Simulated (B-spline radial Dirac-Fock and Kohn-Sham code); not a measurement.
**Compton profile of Md⁹⁴⁺**

System: mendelevium as Md⁹⁴⁺, 1s2 2s2 2p3.

Calculated with an atomic code on a B-spline grid, using the impulse approximation on Dirac-Fock orbitals of the configuration average with a finite nucleus. pz is in atomic units of momentum; subshell profiles are per electron, for a selection of subshells; open shells are spread over both j values by their weights.

| pz | J total | J 1s1/2 | J 2s1/2 | J 2p1/2 | J 2p3/2 |
| --- | --- | --- | --- | --- | --- |
| 0 | 0.09417 | 0.00633 | 0.0223 | 0.0106 | 0.0131 |
| 1.4 | 0.09398 | 0.00633 | 0.0222 | 0.0106 | 0.0131 |
| 1.6 | 0.09392 | 0.00633 | 0.0222 | 0.0106 | 0.0131 |
| 1.8 | 0.09385 | 0.00633 | 0.0222 | 0.0106 | 0.0131 |
| 2 | 0.09378 | 0.00633 | 0.0221 | 0.0106 | 0.0131 |
| 2.5 | 0.09356 | 0.00632 | 0.0220 | 0.0106 | 0.0131 |
| 3 | 0.09330 | 0.00632 | 0.0219 | 0.0106 | 0.0131 |
| 4 | 0.09263 | 0.00631 | 0.0216 | 0.0106 | 0.0131 |
| 5 | 0.09178 | 0.00630 | 0.0212 | 0.0106 | 0.0131 |
| 7 | 0.08955 | 0.00627 | 0.0201 | 0.0106 | 0.0131 |
| 10 | 0.08505 | 0.00620 | 0.0181 | 0.0105 | 0.0130 |
| 15 | 0.07521 | 0.00605 | 0.0140 | 0.0103 | 0.0124 |
| 20 | 0.06390 | 0.00584 | 0.00993 | 0.00972 | 0.0113 |
| 30 | 0.04264 | 0.00530 | 0.00397 | 0.00787 | 0.00811 |
| 40 | 0.02765 | 0.00466 | 0.00139 | 0.00565 | 0.00495 |
| 60 | 0.01322 | 0.00338 | 0.000550 | 0.00241 | 0.00148 |
| 100 | 0.004663 | 0.00157 | 0.000407 | 0.000433 | 0.000142 |

J(0) = 0.09417. The 2s1/2 subshell gives the largest part, 47 %.

Mean momentum ⟨p⟩ by subshell (a.u.): 1s1/2 136, 2s1/2 49.3, 2p1/2 63.1, 2p3/2 47.8.
